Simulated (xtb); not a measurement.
The aim was a calculation of I$_{3}$Ti, doublet, geometry from GFN2-xTB (such geometries of metal compounds can be far from the true shape) (the multiplicity is a formal guess) with GFN2-xTB in xtb 6.7.1.

xtb was given this input:
```
$ xtb mol.xyz --gfn 2 --chrg 1 --uhf 1 --json

# file mol.xyz
4

Ti    -0.26398825     0.29094200     0.54074495
I     -1.96538900    -1.56820713    -0.23004499
I      0.02545701     2.17943500    -1.27450510
I      2.04951202    -0.73199625     1.28008992
```

The log (banner, timings and long lists left out):

```
   ID    Z sym.   atoms
    1   22 Ti     1
    2   53 I      2-4

           -------------------------------------------------
          |                Calculation Setup                |
           -------------------------------------------------

           -------------------------------------------------
          |                 G F N 2 - x T B                 |
           -------------------------------------------------

          ...................................................
          :                      SETUP                      :
          :.................................................:
          :  # basis functions                  40          :
          :  # atomic orbitals                  36          :
          :  # shells                           12          :
          :  # electrons                        24          :
          :  max. iterations                   250          :
          :  Hamiltonian                  GFN2-xTB          :
          :  restarted?                      false          :
          :  GBSA solvation                  false          :
          :  PC potential                    false          :
          :  electronic temp.          300.0000000     K    :
          :  accuracy                    1.0000000          :
          :  -> integral cutoff          0.2500000E+02      :
          :  -> integral neglect         0.1000000E-07      :
          :  -> SCF convergence          0.1000000E-05 Eh   :
          :  -> wf. convergence          0.1000000E-03 e    :
          :  Broyden damping             0.4000000          :
          :  net charge                          1          :
          :  unpaired electrons                  1          :
          ...................................................

 iter      E             dE          RMSdq      gap      omega  full diag
   1    -12.7207833 -0.127208E+02  0.196E+01    1.34       0.0  T
   2    -12.7225118 -0.172845E-02  0.872E+00    1.44       1.0  T
   3    -11.9914086  0.731103E+00  0.186E+01    0.03       1.0  T
   4    -12.7287260 -0.737317E+00  0.288E+00    1.18       1.0  T
   5    -12.7347816 -0.605564E-02  0.110E+00    0.81       1.0  T
   6    -12.7331328  0.164882E-02  0.124E+00    0.77       1.0  T
   7    -12.7362063 -0.307351E-02  0.549E-01    0.88       1.0  T
   8    -12.7362782 -0.719613E-04  0.406E-01    0.88       1.0  T
   9    -12.7363794 -0.101208E-03  0.502E-02    0.92       1.0  T
[...]
         :: total energy             -12.703201805422 Eh    ::
[...]
        22                         -0.2067102              -5.6249
        23                         -0.2039293              -5.5492
       ...                                ...                  ...
        36                          1.5203930              41.3720
      -------------------------------------------------------------
                  HL-Gap            0.0336739 Eh            0.9163 eV
             Fermi-level           -0.6054855 Eh          -16.4761 eV

     #   Z          covCN         q      C6AA      α(0)
     1  22 Ti       2.452     0.888   186.174    33.419
     2  53 I        0.828     0.037   368.894    33.157
     3  53 I        0.828     0.037   368.894    33.157
     4  53 I        0.828     0.037   368.894    33.157

 Mol. C6AA /au·bohr⁶  :       5016.383447
 Mol. C8AA /au·bohr⁸  :     484653.951964
 Mol. α(0) /au        :        132.889355

Wiberg/Mayer (AO) data.
largest (>0.10) Wiberg bond orders for each atom

 ---------------------------------------------------------------------------
     #   Z sym  total        # sym  WBO       # sym  WBO       # sym  WBO
 ---------------------------------------------------------------------------
     1  22 Ti   4.393 --     3 I    1.464     2 I    1.464     4 I    1.464
     2  53 I    1.658 --     1 Ti   1.464
     3  53 I    1.658 --     1 Ti   1.464
     4  53 I    1.658 --     1 Ti   1.464
 ---------------------------------------------------------------------------

Topologies differ in total number of bonds
Writing topology from bond orders to xtbtopo.mol

molecular dipole:
                 x           y           z       tot (Debye)
 q only:       -0.435       0.479       0.891
   full:       -1.015       1.119       2.080       6.533
molecular quadrupole (traceless):
                xx          xy          yy          xz          yz          zz
 q only:       -0.038      -0.036      -0.030      -0.068       0.075       0.068
  q+dip:       -2.806      -2.720      -2.276      -5.056       5.572       5.082
   full:       -3.347      -3.245      -2.715      -6.031       6.647       6.063

           -------------------------------------------------
          | TOTAL ENERGY              -12.703201805422 Eh   |
          | GRADIENT NORM               0.011969381521 Eh/α |
          | HOMO-LUMO GAP               0.916313568153 eV   |
           -------------------------------------------------

normal termination of xtb
```

Task: What went wrong, and how is it mended?

Result: The charge was typed as 1. The run ends without an error, but with the wrong result: -12.70320 Eh against -13.18559 Eh for the correct input (302.7 kcal/mol). Signs: gap 0.92 eV in place of 0.20 eV; gradient norm 0.012 Eh/bohr in place of 0.000 Eh/bohr. Mend: --chrg 0.
```diff
-$ xtb mol.xyz --gfn 2 --chrg 1 --uhf 1 --json
+$ xtb mol.xyz --gfn 2 --chrg 0 --uhf 1 --json
```
